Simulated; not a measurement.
Reactions of F$_{3}$HSSi, SMILES `F[Si](F)(F)S`.

Calculated with an electronic-structure code (gas phase, PBE0-D4/def2-TZVP geometries, no zero-point term in ΔE). CBS: MP2 limit from def2 TZ/QZ plus the TZ coupled-cluster correction, frozen cores. This one scheme is used for every species, atoms too. No spin–orbit coupling; open shells (•) take unrestricted orbitals. Spin–orbit coupling would lower the free atoms: a little for F, S, Si. Elements past krypton have def2 core potentials. Bonds to I, Se are less sure, by a few kJ/mol each and by 10 to 20 or more in all where they break to atoms, as the def2 sets lack core-valence functions. Scalar relativity is left out up to krypton. Each species was taken in one conformer, which may not be the lowest.

| reaction | CCSD/CBS(def2) (eV) | MP2/CBS(def2) (eV) | HF/CBS(def2) (eV) |
| --- | --- | --- | --- |
| `F[Si](F)(F)S` + H₂Se → `F[Si](F)(F)[SeH]` + H₂S | 0.00 | -0.02 | 0.03 |
| `F[Si](F)(F)S` + HCl → `F[Si](F)(S)Cl` + H–F | 0.56 | 0.47 | 0.74 |
| `F[Si](F)(F)S` + H₂S → `F[Si](F)(S)S` + H–F | 0.95 | 0.84 | 1.23 |
| `F[Si](F)(F)S` + `N=C=O` → `O=C=N[Si](F)(F)F` + H₂S | -0.50 | -0.44 | -0.71 |
| `F[Si](F)(F)S` + `FB(F)C1CO1` → `FB(F)[Si](F)(F)F` + `SC1CO1` | 1.47 | 1.50 | 1.53 |
| `F[Si](F)(F)S` + `O[SiH2]O[SiH2]S` → `F[Si](F)(S)S` + `O[SiH2]O[SiH2]F` | 0.06 | 0.05 | 0.03 |
| `F[Si](F)(F)S` + HI → `F[Si](F)(F)I` + H₂S | -0.17 | -0.22 | -0.15 |
| `F[Si](F)(F)S` + CH₃OH → `CO[Si](F)(F)S` + H–F | 0.33 | 0.29 | 0.43 |
| `F[Si](F)(F)S` + CH₃SH → `CS[Si](F)(F)F` + H₂S | -0.02 | -0.04 | 0.02 |
| `F[Si](F)(F)S` → 3 F• + H• + S• + Si• | 25.34 | 26.93 | 18.93 |

Give the CCSD(T)/CBS values in the same order. (Best estimate.)

Computed: 0.00, 0.53, 0.90, -0.45, 1.45, 0.06, -0.17, 0.31, -0.03, 25.78 eV.

Largest T1 diagnostic: 0.018, for `N=C=O`.

Wall-clock times of runs on species here (2 to 11 atoms): PBE0-D4/def2-TZVP relaxation (21 runs), 0.6 to 94 s each; PBE0-D4/def2-TZVP vibrational analysis (20 runs), 1.2 s to 5.7 min each. They ran on 2 to 4 threads of various AMD EPYC, Arm Neoverse and Intel Xeon processors (where recorded). Some hosts were shared with other jobs. The program was a development build.
